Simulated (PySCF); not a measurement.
A series of related molecules.

All values: PBE0/pcSseg-1 (PySCF) at GFN2-xTB geometries, gas phase, one conformer each.

Problem. Rank by the lowest Hirshfeld charge on any atom, lowest value first.
A. `C([Si@H](C[SiH3])CC)Cl`
B. `CC[SiH](C)CC`
C. `[Si](CC)(C#N)(CC)CCl`
D. `CC[Si@@H](CCl)[C@@H](C)F`

Solution. A (-0.248 e), B (-0.216 e), C (-0.205 e), D (-0.158 e).

Problem. Rank by HOMO–LUMO gap, highest first.
A. `CC[Si](C#N)(CC)CCl`
B. `CC[Si@H](CCl)CC=O`
C. `CC[SiH](C)CC`
D. `CC[Si](CC)(CCl)CCl`
E. `CC[Si@H](C)CCl`

Solution. C (9.08 eV), E (8.48 eV), D (8.35 eV), A (7.81 eV), B (6.62 eV).

Problem. Rank by the lowest IAO charge on any atom, lowest value first.
A. `CC[Si](C#N)(CC)CCl`
B. `CC[Si@H](C)CCl`
C. `CC[Si@@H](C[SiH3])CCl`
D. `C(C=O)[Si@H](CC)CCl`
E. `CC[Si@@H](CCl)[SiH2]C`

Solution. C (-0.824 e), B (-0.718 e), E (-0.699 e), D (-0.594 e), A (-0.530 e).

All values together:

| SMILES | change | formula | μ (D) | HOMO (eV) | LUMO (eV) | lowest IAO charge (e) | highest IAO charge (e) | lowest Hirshfeld charge (e) | highest Hirshfeld charge (e) |
| --- | --- | --- | --- | --- | --- | --- | --- | --- | --- |
| CC[SiH](CC)CCl | parent | C5H13ClSi | 1.62 | -7.80 | 0.63 | -0.534 (C) | +0.907 (Si) | -0.158 (C) | +0.364 (Si) |
| CCC[Si@H](CC)CCl | CH2 inserted into a C-C bond | C6H15ClSi | 1.61 | -7.79 | 0.65 | -0.535 (C) | +0.908 (Si) | -0.159 (C) | +0.363 (Si) |
| CC[SiH](CC)CF | Cl replaced by F | C5H13FSi | 2.15 | -7.95 | 1.09 | -0.537 (C) | +0.895 (Si) | -0.157 (C) | +0.369 (Si) |
| CC[Si](CC)(CCl)CCl | H on Si replaced by CH2Cl | C6H14Cl2Si | 2.67 | -7.82 | 0.54 | -0.536 (C) | +1.050 (Si) | -0.159 (C) | +0.384 (Si) |
| CC[Si@H](C)CCl | terminal C group replaced by H | C4H11ClSi | 1.65 | -7.85 | 0.64 | -0.718 (C) | +0.920 (Si) | -0.215 (C) | +0.370 (Si) |
| CC[Si@H](CCl)CC=O | CH2 replaced by C=O | C5H11ClOSi | 2.92 | -7.30 | -0.68 | -0.594 (C) | +0.928 (Si) | -0.241 (O) | +0.380 (Si) |
| CC[Si@@H](CCl)[C@@H](C)F | H on C replaced by F | C5H12ClFSi | 2.13 | -7.90 | 0.46 | -0.538 (C) | +0.897 (Si) | -0.158 (C) | +0.354 (Si) |
| CC[SiH](C)CC | terminal Cl group replaced by H | C5H14Si | 0.46 | -7.93 | 1.16 | -0.718 (C) | +0.908 (Si) | -0.216 (C) | +0.374 (Si) |
| CC[Si](C#N)(CC)CCl | H on Si replaced by CN | C6H12ClNSi | 2.43 | -8.31 | -0.50 | -0.530 (C) | +1.035 (Si) | -0.205 (N) | +0.422 (Si) |
| CC[Si@@H](C[SiH3])CCl | C replaced by Si | C4H13ClSi2 | 1.71 | -7.84 | 0.46 | -0.824 (C) | +0.914 (Si) | -0.248 (C) | +0.361 (Si) |
| CC[Si@@H](CCl)[SiH2]C | C replaced by Si | C4H13ClSi2 | 1.69 | -7.87 | 0.00 | -0.699 (C) | +0.607 (Si) | -0.210 (C) | +0.269 (Si) |

Conformers: `[CH3:1][CH2:2][SiH:3]([CH2:4][CH3:5])[CH2:6][Cl:7]` with C1–C2–Si3–C4 -64°, C2–Si3–C4–C5 -177°, C2–Si3–C6–Cl7 63°; `[CH3:1][CH2:2][CH2:3][Si@H:4]([CH2:5][CH3:6])[CH2:7][Cl:8]` with C1–C2–C3–Si4 179°, C2–C3–Si4–C5 176°, C3–Si4–C5–C6 62°, C3–Si4–C7–Cl8 56°; `[CH3:1][CH2:2][SiH:3]([CH2:4][CH3:5])[CH2:6][F:7]` with C1–C2–Si3–C4 -61°, C2–Si3–C4–C5 179°, C2–Si3–C6–F7 -174°; `[CH3:1][CH2:2][Si:3]([CH2:4][CH3:5])([CH2:6][Cl:7])[CH2:8][Cl:9]` with C1–C2–Si3–C4 -60°, C2–Si3–C4–C5 -60°, C2–Si3–C6–Cl7 176°, C2–Si3–C8–Cl9 51°; `[CH3:1][CH2:2][Si@H:3]([CH3:4])[CH2:5][Cl:6]` with C1–C2–Si3–C4 179°, C2–Si3–C5–Cl6 58°; `[CH3:1][CH2:2][Si@H:3]([CH2:4][Cl:5])[CH2:6][CH:7]=[O:8]` with C1–C2–Si3–C4 179°, C2–Si3–C4–Cl5 -61°, C2–Si3–C6–C7 164°, Si3–C6–C7–O8 86°; `[CH3:1][CH2:2][Si@@H:3]([CH2:4][Cl:5])[C@@H:6]([CH3:7])[F:8]` with C1–C2–Si3–C4 54°, C2–Si3–C4–Cl5 50°, C2–Si3–C6–C7 54°; `[CH3:1][CH2:2][SiH:3]([CH3:4])[CH2:5][CH3:6]` with C1–C2–Si3–C4 180°, C2–Si3–C5–C6 -58°; `[CH3:1][CH2:2][Si:3]([C:4]#[N:5])([CH2:6][CH3:7])[CH2:8][Cl:9]` with C1–C2–Si3–C4 62°, C2–Si3–C6–C7 -59°, C2–Si3–C8–Cl9 -61°; `[CH3:1][CH2:2][Si@@H:3]([CH2:4][SiH3:5])[CH2:6][Cl:7]` with C1–C2–Si3–C4 60°, C2–Si3–C4–Si5 172°, C2–Si3–C6–Cl7 -68°; `[CH3:1][CH2:2][Si@@H:3]([CH2:4][Cl:5])[SiH2:6][CH3:7]` with C1–C2–Si3–C4 -179°, C2–Si3–C4–Cl5 70°, C2–Si3–Si6–C7 -177°.

Problem. Give the shifts from the parent, `CC[SiH](CC)CCl`.

Solution. 
```json
{"SMILES": "CCC[Si@H](CC)CCl", "change in μ (D)": "-0.01", "change in HOMO (eV)": "+0.01", "change in LUMO (eV)": "+0.02"}
{"SMILES": "CC[SiH](CC)CF", "change in μ (D)": "+0.53", "change in HOMO (eV)": "-0.15", "change in LUMO (eV)": "+0.46"}
{"SMILES": "CC[Si](CC)(CCl)CCl", "change in μ (D)": "+1.05", "change in HOMO (eV)": "-0.02", "change in LUMO (eV)": "-0.09"}
{"SMILES": "CC[Si@H](C)CCl", "change in μ (D)": "+0.03", "change in HOMO (eV)": "-0.05", "change in LUMO (eV)": "+0.01"}
{"SMILES": "CC[Si@H](CCl)CC=O", "change in μ (D)": "+1.30", "change in HOMO (eV)": "+0.50", "change in LUMO (eV)": "-1.31"}
{"SMILES": "CC[Si@@H](CCl)[C@@H](C)F", "change in μ (D)": "+0.51", "change in HOMO (eV)": "-0.10", "change in LUMO (eV)": "-0.17"}
{"SMILES": "CC[SiH](C)CC", "change in μ (D)": "-1.16", "change in HOMO (eV)": "-0.13", "change in LUMO (eV)": "+0.53"}
{"SMILES": "CC[Si](C#N)(CC)CCl", "change in μ (D)": "+0.81", "change in HOMO (eV)": "-0.51", "change in LUMO (eV)": "-1.13"}
{"SMILES": "CC[Si@@H](C[SiH3])CCl", "change in μ (D)": "+0.09", "change in HOMO (eV)": "-0.04", "change in LUMO (eV)": "-0.17"}
{"SMILES": "CC[Si@@H](CCl)[SiH2]C", "change in μ (D)": "+0.07", "change in HOMO (eV)": "-0.07", "change in LUMO (eV)": "-0.63"}
```

Run times: 11 timed runs behind this (PBE0/pcSseg-1 NMR shielding; inputs of 17 to 23 atoms) took 23 to 89 s of wall time each (median 59 s), on one thread of Arm Neoverse N1 or Arm Neoverse V1. The hosts were shared with other jobs.
